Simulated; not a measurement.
GaH2Ph (C₆H₇Ga). The state is a singlet with charge 0. Geometry PBE-D4/def2-SVP.

```
atom   x (Å)   y (Å)   z (Å)
  C1   0.233   0.168   0.718
  C2  -1.005  -0.479   0.484
  C3  -1.428  -0.786  -0.818
  C4  -0.617  -0.450  -1.915
  C5   0.614   0.192  -1.708
  C6   1.033   0.497  -0.403
 Ga7   0.818   0.598   2.540
  H8  -0.117   0.211   3.758
  H9   2.210   1.322   2.751
 H10  -1.651  -0.749   1.336
 H11  -2.394  -1.290  -0.981
 H12  -0.948  -0.691  -2.938
 H13   1.250   0.455  -2.568
 H14   2.002   1.001  -0.255
```

B3LYP takes the VWN-RPA correlation. The restricted singlet is unstable towards broken spin symmetry in Hartree–Fock (as tested in another run); at HF/STO-3G this wasn't settled. Another isomer (singlet) lies 1.08 eV lower at PBE0-D4/def2-TZVP; other spin states weren't run for this one.

**Question.** Estimate the orbital energies around the gap (eV) with HF/STO-3G, PBE-D4/def2-SVP, PBE-D4/def2-TZVP, r2SCAN-D4/def2-TZVP, B3LYP-D4/def2-TZVP.

**Answer.** 
```tsv
orbital	HF/STO-3G	PBE-D4/def2-SVP	PBE-D4/def2-TZVP	r2SCAN-D4/def2-TZVP	B3LYP-D4/def2-TZVP
HOMO−13	-14.37	-14.63	-14.80	-15.54	-16.46
HOMO−12	-14.19	-14.46	-14.62	-15.35	-16.28
HOMO−11	-12.72	-12.66	-12.73	-13.22	-14.17
HOMO−10	-12.03	-10.97	-11.09	-11.59	-12.50
HOMO−9	-11.42	-10.91	-10.92	-11.34	-12.30
HOMO−8	-10.56	-10.58	-10.64	-11.05	-11.96
HOMO−7	-9.46	-10.17	-10.21	-10.62	-11.57
HOMO−6	-7.98	-9.10	-9.15	-9.51	-10.42
HOMO−5	-7.93	-9.05	-9.10	-9.42	-10.15
HOMO−4	-7.37	-8.19	-8.22	-8.52	-9.48
HOMO−3	-7.22	-7.08	-7.14	-7.47	-8.22
HOMO−2	-7.16	-6.67	-6.70	-6.96	-7.76
HOMO−1	-7.03	-6.46	-6.50	-6.67	-7.20
HOMO	-6.86	-6.36	-6.41	-6.58	-7.14
LUMO	4.30	-2.49	-2.54	-2.34	-1.99
LUMO+1	7.47	-1.21	-1.35	-1.16	-0.60
LUMO+2	8.19	-0.76	-0.89	-0.59	-0.17
LUMO+3	11.31	0.50	0.27	0.72	0.82
LUMO+4	13.86	1.01	0.63	1.18	1.16
LUMO+5	14.40	1.60	1.23	2.02	1.68
```

Cost: 5 timed runs behind this (inputs of 14 atoms) took 0.4 to 4.6 s of wall time each (median 3.4 s), on 4 threads of Intel Xeon at 2.6 GHz. Among them: PBE-D4/def2-SVP single point, 1.4 s; PBE-D4/def2-TZVP single point, 3.4 s; B3LYP-D4/def2-TZVP single point, 3.9 s; r2SCAN-D4/def2-TZVP single point, 4.6 s. Launch command: `dft run in.yaml --threads 4 --pin off --events-out ev --progress --plain --max-ram 4787MiB`. The times give a sense of scale, and aren't a controlled comparison. The hosts were shared, so the times are rough. The program was a development build.
